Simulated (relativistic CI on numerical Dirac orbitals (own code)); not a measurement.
Level scheme of Po⁷⁰⁺

These numbers are calculated, not measured: Dirac-Coulomb-Breit CI, orbitals from a KLI potential per configuration, model QED, unscaled Slater integrals (own radial code, finite nucleus).

Configurations in the expansion (outside the closed core [Ne]): 3s²3p², 3s²3p3d, 3s3p³, 3s²3d², 3p⁴, 3s3p²3d, 3p²3d², 3s3p3d², 3p³3d, 3s²3d4s, 3s²3d4p, 3s²3p4s, 3s3p3d4s, 3p³4s, 3s3p3d4p, 3s²3p4p. Levels of other configurations are missing.

```
No.     Configuration  Term  J  E (10³ cm⁻¹)   %  Next component (%)        jj configuration (%)
 41   3s3p²(1D)<2D>3d    ³D  2       14625.6  27               18 ⁵P   3s 3p1/2 3p3/2 3d3/2 (83)
 42   3s3p²(3P)<2P>3d    ³D  1       14635.4  47               15 ¹P   3s 3p1/2 3p3/2 3d3/2 (98)
 43   3s3p²(3P)<2P>3d    ³F  2       14886.8  28        16 3s²3d² ³F   3s 3p1/2 3p3/2 3d3/2 (67)
 44   3s3p²(1D)<2D>3d    ³D  1       14899.1  41               23 ¹P   3s 3p1/2 3p3/2 3d3/2 (97)
 45   3s3p²(1D)<2D>3d    ³P  0       14928.8  45        20 3s²3d² ³P   3s 3p1/2 3p3/2 3d3/2 (47)
 46   3s3p²(3P)<4P>3d    ⁵D  4       15260.5  46               35 ⁵F   3s 3p1/2 3p3/2 3d5/2 (99)
 47            3s²3d²    ³F  2       15301.3  44               16 ¹D                3d3/2^2 (62)
 48   3s3p²(3P)<4P>3d    ³P  2       15466.7  33               16 ⁵D   3s 3p1/2 3p3/2 3d5/2 (96)
 49   3s3p²(1D)<2D>3d    ³G  5       15486.1  62               38 ⁵F  3s 3p1/2 3p3/2 3d5/2 (100)
 50            3s²3d²    ³P  0       15551.3  44       26 3s3p²3d ³P                3d3/2^2 (67)
 51   3s3p²(3P)<4P>3d    ³F  3       15558.8  41               28 ⁵P   3s 3p1/2 3p3/2 3d5/2 (97)
 52   3s3p²(1D)<2D>3d    ³D  3       15662.1  63               11 ¹F   3s 3p1/2 3p3/2 3d5/2 (97)
 53   3s3p²(3P)<4P>3d    ³P  1       15671.9  36               30 ³D   3s 3p1/2 3p3/2 3d5/2 (96)
 54   3s3p²(1D)<2D>3d    ³F  4       15695.7  43               34 ¹G   3s 3p1/2 3p3/2 3d5/2 (94)
 55   3s3p²(1D)<2D>3d    ¹D  2       15732.0  34               21 ³P   3s 3p1/2 3p3/2 3d5/2 (92)
 56   3s3p²(3P)<2P>3d    ³D  3       15799.4  39               22 ³F   3s 3p1/2 3p3/2 3d5/2 (89)
 57   3s3p²(3P)<2P>3d    ³F  4       15830.0  50               28 ³G   3s 3p1/2 3p3/2 3d5/2 (88)
 58   3s3p²(3P)<4P>3d    ³D  1       15851.6  36               26 ¹P   3s 3p1/2 3p3/2 3d5/2 (89)
 59   3s3p²(1D)<2D>3d    ³S  1       15971.2  26               22 ¹P   3s 3p1/2 3p3/2 3d5/2 (90)
 60   3s3p²(3P)<2P>3d    ¹F  3       15984.4  36               29 ³F   3s 3p1/2 3p3/2 3d5/2 (85)
 61   3s3p²(1D)<2D>3d    ³D  2       15985.2  22               21 ³P   3s 3p1/2 3p3/2 3d5/2 (77)
 62   3s3p²(3P)<4P>3d    ³P  0       15999.6  48               41 ¹S   3s 3p1/2 3p3/2 3d5/2 (90)
 63   3s3p²(3P)<2P>3d    ³D  2       16076.1  34               30 ³P   3s 3p1/2 3p3/2 3d5/2 (97)
 64        3p³(2P°)3d   ³D°  2       16137.3  17      17 3s3p3d² ⁵G°            3p3/2 3d3/2 (54)
 65        3p³(2P°)3d   ³P°  0       16281.7  50              18 ⁵D°            3p3/2 3d3/2 (77)
 66        3p³(2P°)3d   ³F°  3       16340.0  20              16 ³G°            3p3/2 3d3/2 (72)
 67        3p³(2P°)3d   ³D°  1       16351.4  31              24 ³P°            3p3/2 3d3/2 (88)
 68  3s3p<3P°>3d²(3F)   ⁵G°  2       16362.0  39              22 ³F°       3s 3p1/2 3d3/2^2 (65)
 69            3s²3d²    ³F  3       16365.6  72       11 3s3p²3d ³F            3d3/2 3d5/2 (72)
 70            3s²3d²    ¹G  4       16460.6  62               23 ³F            3d3/2 3d5/2 (85)
```

Energies count from the lowest computed level; ° marks odd parity. Percentages are summed over parent terms; the parents shown are those of the largest component, closed shells are left out there, and <> holds an intermediate term. Filled j subshells are mostly left out of the jj labels.

The mean weight of the leading LS term, summed over parents, in these 30 levels is 41 %, and that of the leading jj configuration (from the same eigenvectors) 84 %, so the LS labels are nominal.

At this charge energies of transitions that change n are usually good to better than 1 %, and those within a shell (Δn = 0) to a few per cent.

LS names give the leading component of a level, which can be under half, so a name can repeat, a term be missing and a line seem to break the LS rules.

Timing: the run behind this took 0.44 s on one thread (processor not recorded).
